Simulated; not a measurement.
A set of 12 reactions (hydrogenolysis), with CCSD(T)/CBS values in kJ/mol:

```json
{"reaction": "`[NH2][GeH2][SiH2]O` + H₂ → `O[SiH2][GeH3]` + NH₃", "ΔE": "-20.6"}
{"reaction": "`N#Cc1cccnc1` + H₂ → `c1ccncc1` + `C#N`", "ΔE": "-27.7"}
{"reaction": "`OC(S)[SiH2]F` + H₂ → `OC([SiH3])S` + H–F", "ΔE": "128.5"}
{"reaction": "`CC[Si](O)(O)OC` + H₂ → `CC[SiH](O)O` + CH₃OH", "ΔE": "103.2"}
{"reaction": "`CCC1=CS1` + H₂ → `CC1=CS1` + CH₄", "ΔE": "-66.4"}
{"reaction": "`O[Si](F)(F)F` + H₂ → `O[SiH](F)F` + H–F", "ΔE": "127.2"}
{"reaction": "`NC1=C[SiH]1Cl` + H₂ → `Cl[SiH]1C=C1` + NH₃", "ΔE": "-44.7"}
{"reaction": "`C[Te][SiH](O)F` + H₂ → `C[Te][SiH2]O` + H–F", "ΔE": "130.1"}
{"reaction": "`O[SiH](F)O[SiH2]Cl` + H₂ → `F[SiH2]O[SiH2]Cl` + H₂O", "ΔE": "104.1"}
{"reaction": "`C=CC(C)(F)S` + H₂ → `C=CC(F)S` + CH₄", "ΔE": "-48.0"}
{"reaction": "`F[Si]1(F)NCO1` + H₂ → `F[SiH]1NCO1` + H–F", "ΔE": "133.1"}
{"reaction": "`FCOCF` + H₂ → `COCF` + H–F", "ΔE": "-75.6"}
```

Program: an electronic-structure code. Geometries: PBE0-D4/def2-TZVP. ΔE: electronic, gas phase. CCSD(T)/CBS is the MP2 limit (def2-TZVPP, def2-QZVPP) plus CCSD(T) − MP2 in def2-TZVPP, frozen cores. This one scheme is used for every species. Functionals use def2-TZVPP. B3LYP here is the variant with VWN-RPA as its local correlation; programs differ in this. Elements past krypton have def2 core potentials. For Ge, Te outer-core shells are correlated without core-valence functions, which leaves a few kJ/mol of doubt a bond. Scalar relativity is left out up to krypton. Each species was taken in one conformer, which may not be the lowest.

Problem. Give the mean, mean absolute and largest difference (level minus CCSD(T)/CBS, kJ/mol) for: PBE-D4, r2SCAN-D4, B3LYP-D4, ωB97X-V, PBE, r2SCAN, B3LYP, HF/def2-TZVPP, MP2/def2-TZVPP, CCSD/def2-TZVPP, HF/def2-QZVPP, HF/CBS(def2), MP2/CBS(def2), CCSD/CBS(def2). (An estimate is asked.)

Solution. The calculation gave: 
```tsv
level	mean	mean absolute	largest
PBE-D4	1.8	7.9	24.8
r2SCAN-D4	8.2	9.0	19.0
B3LYP-D4	3.3	5.2	14.8
ωB97X-V	2.1	3.4	13.7
PBE	-2.4	9.5	20.3
r2SCAN	7.0	8.4	17.6
B3LYP	-3.4	6.9	-18.7
HF/def2-TZVPP	-8.5	11.4	-27.0
MP2/def2-TZVPP	4.2	4.2	8.1
CCSD/def2-TZVPP	-3.1	3.4	-6.6
HF/def2-QZVPP	-8.1	12.0	-28.4
HF/CBS(def2)	-8.0	12.1	-28.6
MP2/CBS(def2)	4.1	4.9	7.2
CCSD/CBS(def2)	-3.2	3.2	-6.3
```

The largest T1 diagnostic in the set is 0.014, for `C#N` (customary mark 0.02).

CCSD(T)/CBS is a level of theory with its own doubt, and the functionals carry their triple-zeta basis error, so these figures describe this set and don't rank the functionals.

Wall times of runs on species here (2 to 17 atoms): PBE-D4/def2-TZVPP single point (31 runs), 0.1 to 6 s each on 2 to 4 threads, plus one NVIDIA H100 GPU for 3 of the runs; CCSD(T)/def2-QZVPP single point (7 runs), 0.15 to 87 s each on 2 threads; MP2/def2-QZVPP single point (24 runs), 3.1 to 45 s each on 2 to 4 threads, plus one NVIDIA H100 GPU for 3 of the runs; PBE0-D4/def2-TZVP vibrational analysis (21 runs), 0.15 s to 4.8 min each on 2 to 4 threads, plus one NVIDIA H100 GPU for one of the runs. They ran on various AMD EPYC, Arm Neoverse and Intel Xeon processors (where recorded). Some hosts and some GPUs were shared with other jobs. The program was a development build.
